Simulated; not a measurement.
Values are calculated unless marked as measured or tabulated.
Species: Co3+. Configuration: [Ne] 3s2 3p4 3d6 4f2 (not the ground configuration). Level of theory: Dirac Kohn-Sham, PBE, spin-unpolarised, spherical densities, finite nucleus; open shells fill j = l - 1/2 first; Fermi nuclear charge, rms radius 3.7875 fm (a radial shooting solver on a logarithmic mesh with Libxc functionals).

Radial electron density D(r) = 4 pi r^2 rho(r):

```
   r/bohr * D(r) (the largest magnitude, 36.3, reaches the edge; | marks zero)
 0.003742 |  *
 0.004287 |   *
 0.004951 |    *
 0.005672 |      *
 0.006551 |       *
 0.007505 |         *
 0.008668 |            *
  0.00993 |               *
  0.01138 |                  *
  0.01314 |                      *
  0.01505 |                          *
  0.01739 |                              *
  0.01992 |                                   *
  0.02282 |                                       *
  0.02635 |                                           *
  0.03019 |                                              *
  0.03487 |                                                *
  0.03995 |                                                 *
  0.04577 |                                                *
  0.05286 |                                             *
  0.06056 |                                          *
  0.06994 |                                       *
  0.08013 |                                      *
  0.09254 |                                      *
    0.106 |                                        *
   0.1215 |                                            *
   0.1403 |                                                 *
   0.1607 |                                                     *
   0.1856 |                                                      *
   0.2126 |                                                   *
   0.2436 |                                             *
   0.2814 |                                    *
   0.3223 |                            *
   0.3723 |                       *
   0.4265 |                     *
   0.4926 |                      *
   0.5643 |                        *
   0.6465 |                         *
   0.7467 |                       *
   0.8554 |                   *
   0.9879 |             *
    1.132 |         *
    1.297 |     *
    1.498 |  *
    1.716 | *
    1.982 |*
     2.27 |*
    2.601 |*
    3.004 |*
    3.441 |*
    3.974 |*
    4.553 |*
    5.259 *
    6.025 *
    6.902 *
    7.971 *
    9.133 *
    10.55 *
```

D(r) has 4 maxima, at r = 0.0390, 0.180, 0.631, 3.31 bohr, and minima at 0.0861, 0.430, 2.29 bohr, inside which lie 2.13, 10.90, 22.23 electrons.

Timing: the calculation behind this took 0.15 s of wall time on one thread of Arm Neoverse N1. The host was shared, so the time is rough.
